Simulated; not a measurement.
Values are calculated unless marked as measured or tabulated.
Hg LXXX, configuration 1s1.

Code: a radial shooting solver on a logarithmic mesh with Libxc functionals. Model: non-relativistic Kohn-Sham, LDA (Slater exchange, Perdew-Wang correlation), spin-unpolarised, spherical densities, point nucleus; relativity is left out, which matters for an element this heavy; without spin polarisation the odd electron is poorly described.

Energy parts (eV):
total: -86863.68
kinetic: 86860.26
electron-nucleus: -173936.53
Hartree: 679.29
exchange-correlation: -466.70

Orbitals (lengths in bohr, moments of r in powers of bohr; <r^-3> diverges for s and p1/2; r(90%) holds 90 % of the orbital's charge):
orbital  occ.  eigenvalue (eV)  r(90%)       <r^4>  <r^-3>  <1/r>
1s          1        -86338.82  0.0333   5.536e-07       -  79.90
2s          0        -21403.89   0.115  0.00007186       -  19.89
2p          0        -21358.19   0.101  0.00004218   20990  19.88

The highest occupied level is 1s at -86339 eV. The density falls to 0.001 e/bohr^3 at r = 0.12 bohr. The electron density at the nucleus is 1.626e+05 e/bohr^3. Virial ratio -V/T = 2.00004.

Timing: the run behind this took 0.02 s of wall time on one thread (processor not recorded).
